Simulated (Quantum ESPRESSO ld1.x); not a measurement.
Input file for ld1.x (Quantum ESPRESSO 7.5):

```
 &input
    atom='Cm',
    iswitch=1,
    rel=1,
    lsd=1,
    dft='SLA-VWN',
    config='[Xe] 4f14 5d10 5f8 6p6 7s2',
    verbosity='high',
    prefix='ld1',
    max_out_wfc=37,
    file_charge='ld1.rho',
 /
```

Command: `OMP_NUM_THREADS=1 ld1.x < ld1.in > ld1.out`

Output (excerpt):

```
     Program LD1 v.7.5 starts

     --------------------------- All-electron run ----------------------------

     scalar relativistic calculation

     atomic number is 96.00
     dft =SLA-VWN   lsd =1 sic =0 latt =0  beta=0.20 tr2=1.0E-14
     Exchange-correlation= SLA-VWN
                           (   1   2   0   0   0   0   0)
     mesh =2147 r(mesh) =  99.84828 a.u. xmin = -8.00 dx = 0.00800
     1 Ry =  13.60569312 eV, c = 137.03599908

     n l     nl                  e(Ry)          e(Ha)          e(eV)
     1 0     1S 1( 1.00)   -9474.913901002   -4737.456950501-128912.7709038
     2 0     2S 1( 1.00)   -1802.483887420    -901.241943710 -24524.0426314
     2 1     2P 1( 3.00)   -1472.973052079    -736.486526040 -20040.8193250
     3 0     3S 1( 1.00)    -462.584042086    -231.292021043  -6293.7765202
     3 1     3P 1( 3.00)    -372.141377623    -186.070688811  -5063.2413823
     4 0     4S 1( 1.00)    -122.037905768     -61.018952884  -1660.4102953
     4 1     4P 1( 3.00)     -92.570965515     -46.285482757  -1259.4921489
     3 2     3D 1( 5.00)    -299.157943176    -149.578971588  -4070.2511702
     5 0     5S 1( 1.00)     -29.070897617     -14.535448809   -395.5297118
     5 1     5P 1( 3.00)     -19.761821127      -9.880910564   -268.8732738
     4 2     4D 1( 5.00)     -64.842994129     -32.421497065   -882.2338793
     4 3     4F 1( 7.00)     -36.080236147     -18.040118073   -490.8966208
     5 2     5D 1( 5.00)     -10.501624712      -5.250812356   -142.8818831
     5 3     5F 1( 7.00)      -2.103932428      -1.051966214    -28.6254590
     6 1     6P 1( 3.00)      -3.436292458      -1.718146229    -46.7531407
     7 0     7S 1( 1.00)      -1.387493646      -0.693746823    -18.8778128
     1 0     1S 2( 1.00)   -9474.914188512   -4737.457094256-128912.7748156
     2 0     2S 2( 1.00)   -1802.480938943    -901.240469472 -24524.0025153
     2 1     2P 2( 3.00)   -1472.970279847    -736.485139923 -20040.7816069
     3 0     3S 2( 1.00)    -462.531799245    -231.265899622  -6293.0657201
     3 1     3P 2( 3.00)    -372.086976439    -186.043488220  -5062.5012165
     4 0     4S 2( 1.00)    -121.999063599     -60.999531799  -1659.8818206
     4 1     4P 2( 3.00)     -92.535012957     -46.267506478  -1259.0029894
     3 2     3D 2( 5.00)    -299.113849724    -149.556924862  -4069.6512482
     5 0     5S 2( 1.00)     -28.900193805     -14.450096903   -393.2071681
     5 1     5P 2( 3.00)     -19.547762094      -9.773881047   -265.9608523
     4 2     4D 2( 5.00)     -64.803475620     -32.401737810   -881.6962026
     4 3     4F 2( 7.00)     -36.025007720     -18.012503860   -490.1451998
     5 2     5D 2( 5.00)     -10.250301027      -5.125150514   -139.4624502
     5 3     5F 2( 1.00)      -1.853734512      -0.926867256    -25.2213429
     6 1     6P 2( 3.00)      -3.257389942      -1.628694971    -44.3190479
     7 0     7S 2( 1.00)      -1.351092570      -0.675546285    -18.3825509

     final scf error:  2.1E-15 reached in  35 iterations

     Etot =  -62412.008920 Ry,  -31206.004460 Ha, -849158.640550 eV
     Total magnetization:    6.00 Bohr mag.

     Ekin =   74954.973181 Ry,   37477.486591 Ha, 1019814.363149 eV
     Encl = -159301.535336 Ry,  -79650.767668 Ha,-2167407.803798 eV
     Eh   =   22923.388558 Ry,   11461.694279 Ha,  311888.590059 eV
     Exc  =    -988.835323 Ry,    -494.417662 Ha,  -13453.789959 eV
```

Run on one thread of a shared host, so times are rough (Intel(R) Xeon(R) Processor @ 2.60GHz): 0.97 s of CPU time, 1 s wall, 35 iterations on 2147 mesh points.
